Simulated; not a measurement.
Born–Oppenheimer molecular dynamics of FGaH4 (6 atoms, charge 0, multiplicity 1). It starts from a rough guess of a transition structure, not a stationary point.

All numbers below come from UKS BLYP/def2-SVP.

```yaml
ensemble: NVE (velocity Verlet)
time_step: 0.5 fs
steps_asked: 150
starting_velocities_drawn_for: 100 K
seed: 477180
```

Frames 1 fs apart, positions in Å, forces in eV/Å.

Velocities at 25.0 fs (Å/ps):

```
Ga 0.51 -0.10 0.02
F -0.96 -0.42 -2.98
H -13.28 -19.45 8.89
H -19.33 4.91 7.66
H 21.55 21.09 26.97
H -6.26 8.48 11.51
```

```xyz
6
Properties=species:S:1:pos:R:3:forces:R:3 time_fs=25.0 energy_less_start_eV=-0.115 T=321
Ga -0.454 -0.290 -0.405 -0.15 0.20 -0.68
F 0.360 -0.171 1.447 0.60 0.38 0.21
H 0.128 -1.577 -1.142 -0.22 0.21 0.18
H -1.886 0.369 -0.205 0.18 -0.23 -0.14
H 0.825 0.567 0.752 -0.26 -0.25 0.08
H 0.787 0.990 -0.418 -0.15 -0.30 0.35
6
Properties=species:S:1:pos:R:3:forces:R:3 time_fs=26.0 energy_less_start_eV=-0.096 T=286
Ga -0.453 -0.291 -0.405 -0.27 0.31 -0.59
F 0.359 -0.172 1.444 0.71 0.49 0.25
H 0.114 -1.596 -1.132 -0.22 0.27 0.19
H -1.904 0.373 -0.198 0.38 -0.31 -0.18
H 0.845 0.587 0.779 -0.50 -0.49 0.03
H 0.780 0.997 -0.405 -0.11 -0.27 0.29
6
Properties=species:S:1:pos:R:3:forces:R:3 time_fs=27.0 energy_less_start_eV=-0.074 T=244
Ga -0.453 -0.291 -0.406 -0.37 0.41 -0.52
F 0.358 -0.172 1.441 0.81 0.56 0.34
H 0.098 -1.612 -1.120 -0.20 0.31 0.19
H -1.919 0.374 -0.193 0.52 -0.37 -0.20
H 0.860 0.602 0.807 -0.68 -0.67 -0.01
H 0.772 1.002 -0.389 -0.08 -0.23 0.20
6
Properties=species:S:1:pos:R:3:forces:R:3 time_fs=28.0 energy_less_start_eV=-0.059 T=215
Ga -0.452 -0.291 -0.406 -0.44 0.50 -0.49
F 0.358 -0.171 1.439 0.86 0.57 0.49
H 0.079 -1.625 -1.107 -0.17 0.30 0.16
H -1.928 0.371 -0.189 0.60 -0.40 -0.21
H 0.869 0.610 0.834 -0.79 -0.78 -0.03
H 0.764 1.004 -0.371 -0.06 -0.19 0.08
6
Properties=species:S:1:pos:R:3:forces:R:3 time_fs=29.0 energy_less_start_eV=-0.059 T=214
Ga -0.452 -0.291 -0.406 -0.49 0.58 -0.49
F 0.359 -0.171 1.436 0.87 0.52 0.69
H 0.059 -1.634 -1.092 -0.13 0.26 0.12
H -1.932 0.364 -0.188 0.60 -0.39 -0.21
H 0.870 0.612 0.862 -0.80 -0.81 -0.04
H 0.754 1.004 -0.353 -0.05 -0.16 -0.06
6
Properties=species:S:1:pos:R:3:forces:R:3 time_fs=30.0 energy_less_start_eV=-0.072 T=239
Ga -0.452 -0.290 -0.406 -0.50 0.65 -0.54
F 0.360 -0.170 1.434 0.81 0.36 0.95
H 0.038 -1.642 -1.076 -0.07 0.19 0.08
H -1.930 0.354 -0.189 0.54 -0.36 -0.20
H 0.864 0.605 0.889 -0.70 -0.71 -0.07
H 0.745 1.003 -0.335 -0.07 -0.13 -0.23
6
Properties=species:S:1:pos:R:3:forces:R:3 time_fs=31.0 energy_less_start_eV=-0.090 T=273
Ga -0.452 -0.290 -0.407 -0.47 0.72 -0.62
F 0.361 -0.169 1.433 0.64 0.04 1.31
H 0.016 -1.647 -1.059 -0.01 0.10 0.03
H -1.923 0.340 -0.191 0.41 -0.30 -0.17
H 0.851 0.592 0.915 -0.46 -0.43 -0.14
H 0.734 1.001 -0.319 -0.10 -0.12 -0.41
6
Properties=species:S:1:pos:R:3:forces:R:3 time_fs=32.0 energy_less_start_eV=-0.096 T=285
Ga -0.451 -0.290 -0.407 -0.40 0.75 -0.73
F 0.363 -0.168 1.432 0.34 -0.47 1.76
H -0.006 -1.652 -1.042 0.05 -0.01 -0.02
H -1.913 0.323 -0.195 0.22 -0.22 -0.12
H 0.833 0.575 0.940 -0.07 0.05 -0.31
H 0.723 0.997 -0.308 -0.13 -0.11 -0.58
6
Properties=species:S:1:pos:R:3:forces:R:3 time_fs=33.0 energy_less_start_eV=-0.080 T=253
Ga -0.451 -0.289 -0.408 -0.29 0.75 -0.83
F 0.364 -0.168 1.432 -0.06 -1.13 2.26
H -0.027 -1.657 -1.025 0.11 -0.12 -0.07
H -1.900 0.304 -0.201 -0.02 -0.12 -0.07
H 0.815 0.558 0.961 0.40 0.71 -0.58
H 0.710 0.993 -0.301 -0.15 -0.09 -0.71
6
Properties=species:S:1:pos:R:3:forces:R:3 time_fs=34.0 energy_less_start_eV=-0.053 T=202
Ga -0.451 -0.289 -0.408 -0.15 0.68 -0.91
F 0.366 -0.167 1.433 -0.38 -1.68 2.64
H -0.048 -1.663 -1.008 0.16 -0.20 -0.11
H -1.887 0.285 -0.207 -0.28 0.00 -0.02
H 0.801 0.548 0.978 0.79 1.27 -0.83
H 0.696 0.987 -0.302 -0.14 -0.07 -0.77
6
Properties=species:S:1:pos:R:3:forces:R:3 time_fs=35.0 energy_less_start_eV=-0.050 T=198
Ga -0.451 -0.288 -0.409 -0.01 0.55 -0.93
F 0.367 -0.168 1.436 -0.42 -1.74 2.67
H -0.067 -1.671 -0.993 0.20 -0.24 -0.14
H -1.877 0.265 -0.213 -0.53 0.11 0.02
H 0.794 0.550 0.986 0.84 1.35 -0.85
H 0.680 0.981 -0.310 -0.08 -0.02 -0.78
6
Properties=species:S:1:pos:R:3:forces:R:3 time_fs=36.0 energy_less_start_eV=-0.082 T=258
Ga -0.451 -0.287 -0.410 0.08 0.37 -0.90
F 0.369 -0.170 1.440 -0.13 -1.21 2.29
H -0.084 -1.681 -0.979 0.23 -0.24 -0.15
H -1.872 0.246 -0.219 -0.71 0.20 0.05
H 0.795 0.565 0.986 0.52 0.84 -0.58
H 0.664 0.974 -0.325 0.00 0.04 -0.71
```

Of the whole run (75 fs, mean temperature of the second half 553 K): The conserved energy stayed within 0.24 meV per atom of its start (net change -0.24 meV per atom), so the integration is sound. The system heated up, since it started high on the potential surface and ran downhill. A run of 0.075 ps of so small a system gives no equilibrium averages. The orbitals stay closed-shell, which can raise the energy where a bond breaks towards radicals; this wasn't checked here.

The run took 4.1 min on 1 thread of Intel(R) Xeon(R) Platinum 8375C CPU @ 2.90GHz (Ice Lake), with other jobs on the host, peak memory 0.14 GiB.
